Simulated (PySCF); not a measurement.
Positional isomers: propene cyano+silyl. Gas-phase values, no solvent. One relaxed conformer stands for each flexible species; it need not be the lowest. Strings in code marks are SMILES.

Method: PBE-D3(BJ)/def2-TZVP // B3LYP-D3(BJ)/def2-TZVP run with PySCF 2.14.0. All candidates: neutral, multiplicity 1. Excitations are Tamm–Dancoff values on a coarser integration grid. The basis has no diffuse functions, so Rydberg states are missing or too high.

| Property | Result |
|---|---|
| HOMO–LUMO gap | 4.26 eV |
| S1 excitation (TDA) | 5.79 eV |
| brightest of the four lowest singlets (TDA) | 5.79 eV |

Q: Which member has these values?
A. `C/C([SiH3])=C/C#N`
B. `C/C=C(/[SiH3])C#N`
C. `N#C/C=C/C[SiH3]`
D. `C/C=C(\[SiH3])C#N`

A: C, `N#C/C=C/C[SiH3]`. The others give `C/C=C(\[SiH3])C#N`: 4.24 eV, 5.28 eV, 5.80 eV; `C/C=C(/[SiH3])C#N`: 4.40 eV, 5.41 eV, 6.00 eV; `C/C([SiH3])=C/C#N`: 4.28 eV, 5.45 eV, 5.84 eV
